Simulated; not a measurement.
Z-matrix (Å, degrees):
```
C
C 1 1.497
H 1 1.092 2 111.6
H 1 1.094 2 108.2 3 -118.1
H 1 1.096 2 113.3 3 122.8
Al 2 1.953 1 126.9 3 15.1
O 2 1.541 1 109.7 3 -59.2
H 2 1.093 1 112.8 3 -178.1
H 6 1.586 2 118.3 1 -4.5
H 6 1.588 2 118.5 1 171.2
Si 7 1.666 2 121.1 1 -95.6
H 11 1.480 7 106.6 2 -177.3
H 11 1.483 7 108.7 2 62.6
H 11 1.484 7 109.5 2 -57.1
```

The species carries charge 0 and has multiplicity 1. The bonds changed during the relaxation, so this is another structure than the one it started from.

**Question.** List the PBE0/def2-TZVPP orbital energies in eV (the Gaussian-basis code of the program). (Best estimate.)

**Answer.** The calculation gave: Occupied: -1803.55, -1527.03, -523.92, -279.30, -278.13, -145.82, -112.91, -100.52, -100.45, -100.45, -73.00, -72.86, -72.83, -29.09, -21.18, -17.64, -15.83, -13.49, -13.15, -12.48, -11.55, -10.92, -10.42, -10.17, -9.69, -9.28, -7.92, -7.18. Lowest empty: -0.48, 0.24, 1.12, 1.24, 1.29, 1.59, 1.88, 2.23.
